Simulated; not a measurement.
Basis sets compared for C64H62, a nanocrystal cut from hexagonal diamond. The state is a singlet with charge 0. Geometry PBE-D4/def2-SVP. The program on 11 threads of AMD EPYC 7R13 on a shared host and a whole NVIDIA H100 80GB HBM3; times are rough, and most runs start from earlier orbitals.

```xyz
126

C     2.876    1.105   -1.983
C     3.398   -0.138   -2.715
C     3.011    0.909   -0.442
C     3.607   -0.460   -0.083
C     3.254    0.594    2.195
C     3.751   -0.652    1.460
C     2.558   -1.337   -2.257
C     2.695   -1.523   -0.714
C     2.934   -1.862    1.920
C     1.945    3.538    0.513
C     2.029    3.402    2.047
C     1.264    1.550   -3.905
C     0.870    2.605   -1.611
C     1.397    1.367   -2.365
C     1.027    2.442   -0.063
C     1.635    1.043    0.252
C     1.261    2.150    2.502
C     1.783    0.860    1.825
C     0.367    0.456   -4.493
C     0.941   -0.930   -4.183
C     0.555    0.141   -1.902
C     1.073   -1.127   -2.645
C     0.697   -0.053   -0.335
C     1.310   -1.452   -0.027
C     0.932   -0.378    2.289
C     1.455   -1.659    1.542
C     1.013   -0.563    3.841
C     0.228   -2.324   -2.164
C     0.377   -2.548   -0.623
C     0.971   -3.938   -0.326
C     0.605   -2.891    1.937
C     1.043   -4.166    1.198
C    -1.043    4.166   -1.198
C    -0.605    2.891   -1.937
C    -0.971    3.938    0.326
C    -0.377    2.548    0.623
C    -0.228    2.324    2.164
C    -1.013    0.563   -3.841
C    -1.455    1.659   -1.542
C    -0.932    0.378   -2.289
C    -1.310    1.452    0.027
C    -0.697    0.053    0.335
C    -1.073    1.127    2.645
C    -0.555   -0.141    1.902
C    -0.941    0.930    4.183
C    -0.367   -0.456    4.493
C    -1.783   -0.860   -1.825
C    -1.261   -2.150   -2.502
C    -1.635   -1.043   -0.252
C    -1.027   -2.442    0.063
C    -1.397   -1.367    2.365
C    -0.870   -2.604    1.611
C    -1.264   -1.550    3.905
C    -2.029   -3.402   -2.047
C    -1.945   -3.538   -0.513
C    -2.934    1.862   -1.920
C    -2.695    1.523    0.714
C    -2.558    1.337    2.257
C    -3.751    0.652   -1.460
C    -3.254   -0.594   -2.195
C    -3.607    0.460    0.083
C    -3.011   -0.909    0.442
C    -3.398    0.138    2.715
C    -2.876   -1.105    1.983
H     3.461    1.998   -2.294
H     4.471   -0.302   -2.499
H     3.343   -0.008   -3.811
H     3.688    1.693   -0.056
H     4.618   -0.542   -0.528
H     3.888    1.467    1.950
H     3.352    0.457    3.292
H     4.820   -0.819    1.706
H     2.907   -2.259   -2.771
H     3.140   -2.516   -0.529
H     3.334   -2.791    1.472
H     3.033   -1.996    3.016
H     2.945    3.462    0.043
H     1.564    4.534    0.214
H     3.082    3.362    2.391
H     1.577    4.284    2.548
H     2.261    1.535   -4.390
H     0.836    2.545   -4.144
H     1.476    3.478   -1.944
H     1.387    2.057    3.600
H     0.272    0.592   -5.592
H     1.923   -1.062   -4.682
H     0.282   -1.708   -4.621
H     1.685    0.191    4.296
H     1.459   -1.543    4.101
H     0.602   -3.228   -2.696
H     1.972   -4.017   -0.796
H     0.360   -4.717   -0.823
H     0.719   -3.074    3.024
H     2.062   -4.470    1.513
H     0.369   -4.993    1.507
H    -0.369    4.993   -1.507
H    -2.062    4.470   -1.512
H    -0.719    3.074   -3.024
H    -0.359    4.717    0.823
H    -1.972    4.017    0.796
H    -0.602    3.228    2.696
H    -1.459    1.543   -4.101
H    -1.685   -0.191   -4.296
H    -0.282    1.708    4.621
H    -1.923    1.062    4.682
H    -0.272   -0.592    5.592
H    -1.387   -2.057   -3.600
H    -1.475   -3.478    1.944
H    -0.836   -2.545    4.144
H    -2.261   -1.535    4.390
H    -1.577   -4.284   -2.548
H    -3.082   -3.362   -2.391
H    -1.564   -4.534   -0.214
H    -2.945   -3.462   -0.043
H    -3.033    1.996   -3.016
H    -3.334    2.791   -1.472
H    -3.140    2.516    0.528
H    -2.907    2.259    2.771
H    -4.820    0.819   -1.706
H    -3.352   -0.457   -3.292
H    -3.888   -1.467   -1.950
H    -4.618    0.542    0.528
H    -3.688   -1.693    0.056
H    -3.343    0.008    3.811
H    -4.471    0.302    2.499
H    -3.461   -1.998    2.293
```

Single mean-field runs in 6-31G, def2-SVP, def2-mTZVP are fitted with def2-universal-jkfit.

Binding counts from free atoms (C triplet, H doublet) in the same basis, without a counterpoise term.

```
                           level  functions  energy (Eh)  HOMO (eV)  LUMO (eV)  binding per atom (eV)  wall time
                       HF/STO-3G        382   -2431.1728      -6.93      12.84                   4.65      3.5 s
                        HF/6-31G        700   -2458.7215      -8.13       5.39                   3.55        4 s
r2SCAN-D4/def2-SVP (with forces)       1206   -2473.3380      -4.85       0.74                   5.18       13 s
```

(1) Estimate the rows for r2SCAN-D4/def2-mTZVP.

Answers

(1) 
```
               level  functions  energy (Eh)  HOMO (eV)  LUMO (eV)  binding per atom (eV)  wall time
r2SCAN-D4/def2-mTZVP       1402   -2475.6735      -4.81       0.43                   5.06       12 s
```
